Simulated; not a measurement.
Results of a calculation; reference values are marked as such.
The thallium ion Tl2+, 79 electrons, occupied as [Kr] 4d10 4f14 5s2 5p5.5 5d10 6s1 7s0.5 (fractional occupations, a model configuration).

Code: a radial shooting solver on a logarithmic mesh with Libxc functionals. Model: scalar-relativistic Kohn-Sham, SOGGA, spin-polarised, spherical densities, point nucleus; open shells are filled with parallel spins first (spin-orbit coupling, left out, can overturn this in heavy ions).

Energy parts (eV):
part                       energy
total                  -550685.20
kinetic                 620443.87
electron-nucleus      -1371915.89
Hartree                 210894.49
exchange-correlation    -10107.67

Orbitals (lengths in bohr, moments of r in powers of bohr; r(90%) holds 90 % of the orbital's charge):
orbital,occ.,eigenvalue (eV),r(90%),<1/r>,<r^2>
1s up,1,-85633.55,0.0299,99.51,0.0003687
1s down,1,-85633.44,0.0299,99.51,0.0003687
2s up,1,-15266.81,0.107,23.35,0.005604
2s down,1,-15266.75,0.107,23.35,0.005604
2p up,3,-13133.43,0.102,20.59,0.004756
2p down,3,-13133.35,0.102,20.59,0.004756
3s up,1,-3662.177,0.260,8.653,0.03608
3s down,1,-3662.108,0.260,8.653,0.03608
3p up,3,-3048.325,0.268,7.848,0.03729
3p down,3,-3048.250,0.268,7.848,0.03729
3d up,5,-2412.713,0.252,7.373,0.03089
3d down,5,-2412.642,0.252,7.373,0.03089
4s up,1,-835.7747,0.561,3.721,0.1731
4s down,1,-835.6562,0.561,3.721,0.1731
4p up,3,-634.5817,0.605,3.349,0.1982
4p down,3,-634.4540,0.605,3.349,0.1982
4d up,5,-398.9447,0.655,3.008,0.2233
4d down,5,-398.7953,0.655,3.008,0.2232
5s up,1,-154.7193,1.25,1.556,0.8579
5s down,1,-154.1689,1.25,1.556,0.8574
4f up,7,-138.1163,0.745,2.606,0.2625
4f down,7,-137.9288,0.744,2.607,0.2621
5p up,3,-99.5318,1.45,1.329,1.134
5p down,2.5,-98.9526,1.45,1.329,1.132
5d up,5,-37.9858,2.02,0.9794,2.065
5d down,5,-37.2466,2.00,0.9840,2.042
6s up,1,-28.6031,3.16,0.5812,5.407
6s down,0,-27.4212,3.17,0.5818,5.419
7s up,0.5,-10.4213,7.00,0.2509,27.80

The highest occupied level is 7s up at -10.421 eV. The configuration is held as typed, so some empty levels lie below it. The density falls to 0.001 e/bohr^3 at r = 3.80 bohr.

Timing: the run behind this took 0.36 s (wall time) on one thread (processor not recorded).
